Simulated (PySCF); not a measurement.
Match the calculated data to a structure.

All candidates are C5H7FSSi.

| technique | computed result |
| --- | --- |
| Dipole | 2.94 D [wB97X-D/def2-SVPD] |
| 13C NMR | chemical shifts (computed TMS as zero) by class: 182.9 (1 C), 163.6 (1 C), 132.9 (1 C), 89.4 (1 C), 22.2 (1 C) ppm [GIAO PBE0/pcSseg-1] |
| UV, first state | lowest singlet excitation: 3.76 eV (330 nm, f = 0.156) [TDDFT wB97X-D/def2-SVPD] |
| Triplet | lowest triplet excitation (Tamm–Dancoff): 2.36 eV [TDA wB97X-D/def2-SVPD] |
| Polarisability | 105.9 au [wB97X-D/def2-SVPD] |
| 1H NMR | chemical shifts (computed TMS as zero) by class: 6.50 (1 H), 4.67 (2 H), 4.67 (1 H), 2.29 (3 H) ppm [GIAO PBE0/pcSseg-1] |
| Rotational structure | rotational constants A, B, C: 2.925, 0.898, 0.696 GHz [GFN2-xTB] |
| NMR, other nuclei | isotropic shieldings of nuclei other than C and H, by class: 248 (1 F), 402 (1 Si), 444 (1 S) ppm [GIAO PBE0/pcSseg-1] |

Gas-phase values; electronic properties from PySCF, density fitting. Levels stand in brackets. The structure is a single GFN2-xTB conformer in the gas phase; no vibrational or solvent corrections. Each NMR value is the plain mean over a class of atoms that symmetry, rotation or inversion makes alike.

**Question.** Which candidate is it?
A. `C#CC/C(=C/F)S[SiH3]`
B. `CSC1=CC(F)=C[SiH2]1`
C. `C#C/C=C(\[SiH2]F)SC`
D. `C#C[Si@@H]1[C@H](F)[C@@H]1SC`

**Answer.** B. It is `CSC1=CC(F)=C[SiH2]1`. Numbering: `[CH3:1][S:2][C:3]1=[CH:4][C:5]([F:6])=[CH:7][SiH2:8]1`. Its formula, C5H7FSSi, gives 3 degrees of unsaturation: 1 ring and 2 π bonds in the structure found. 5 carbons fall into 5 classes; from least to most shielded: vinylic C–F carbon [C5] (182.9 ppm), fully substituted alkene carbon [C3] (163.6 ppm), alkene CH carbon [C4] (132.9 ppm), alkene CH carbon [C7] (89.4 ppm), S-methyl carbon [C1] (22.2 ppm). Hydrogen classes from least to most shielded: 1 H on an alkene CH carbon, C4 (6.50 ppm), 2 H on an SiH2 silicon, Si8 (4.67 ppm), 1 H on an alkene CH carbon, C7 (4.67 ppm), 3 H on an S-methyl carbon, C1 (2.29 ppm). The other shieldings belong to: 248 ppm, vinyl fluorine [F6]; 402 ppm, SiH2 silicon [Si8]; 444 ppm, sulfide sulfur [S2]. The optimised geometry has point group Cs and is an asymmetric top.

The others, at the same levels:
- `C#CC/C(=C/F)S[SiH3]` fails: its computed 13C shifts are 157.6 (1 C), 121.3 (1 C), 82.5 (1 C), 80.4 (1 C), 24.9 (1 C) ppm, 1H shifts are 7.74 (1 H), 4.94 (3 H), 3.06 (2 H), 1.70 (1 H) ppm and rotational constant A is 3.106 GHz (against 2.925 GHz).
- `C#C/C=C(\[SiH2]F)SC` fails: its computed 13C shifts are 162.4 (1 C), 124.7 (1 C), 94.5 (1 C), 85.0 (1 C), 20.8 (1 C) ppm, 1H shifts are 6.45 (1 H), 5.62 (2 H), 3.03 (1 H), 2.54 (3 H) ppm and rotational constant A is 1.923 GHz (against 2.925 GHz).
- `C#C[Si@@H]1[C@H](F)[C@@H]1SC` fails: its computed 13C shifts are 106.3 (1 C), 82.4 (1 C), 78.9 (1 C), 26.7 (1 C), 24.6 (1 C) ppm, 1H shifts are 5.26 (1 H), 3.46 (1 H), 2.28 (3 H), 2.28 (1 H), 1.85 (1 H) ppm and rotational constant A is 2.072 GHz (against 2.925 GHz).

Each candidate is one conformer, not necessarily the lowest. The conformers computed, where there is a choice (atom-mapped SMILES and torsion angles):
- `[CH3:1][S:2][C:3]1=[CH:4][C:5]([F:6])=[CH:7][SiH2:8]1`: C1–S2–C3–C4 180°
- `[CH:1]#[C:2][CH2:3]/[C:4](=[CH:5]/[F:6])[S:7][SiH3:8]`: C2–C3–C4–C5 1°, C3–C4–S7–Si8 -177°
- `[CH:1]#[C:2]/[CH:3]=[C:4](\[SiH2:5][F:6])[S:7][CH3:8]`: C3–C4–Si5–F6 -122°, C3–C4–S7–C8 162°
- `[CH:1]#[C:2][Si@@H:3]1[C@H:4]([F:5])[C@@H:6]1[S:7][CH3:8]`: C4–C6–S7–C8 68°

Time and hardware: 8 timed runs behind this (inputs of 15 atoms) took 24 s to 1.9 min of wall time each (median 81 s), on one thread of various Arm Neoverse and Intel Xeon processors (where recorded). Among them: PBE0/pcSseg-1 NMR shielding (4 runs), 24 s to 1.8 min each; TDDFT wB97X-D/def2-SVPD, 91 s. The times give a sense of scale, and aren't a controlled comparison. Some hosts were shared with other jobs.
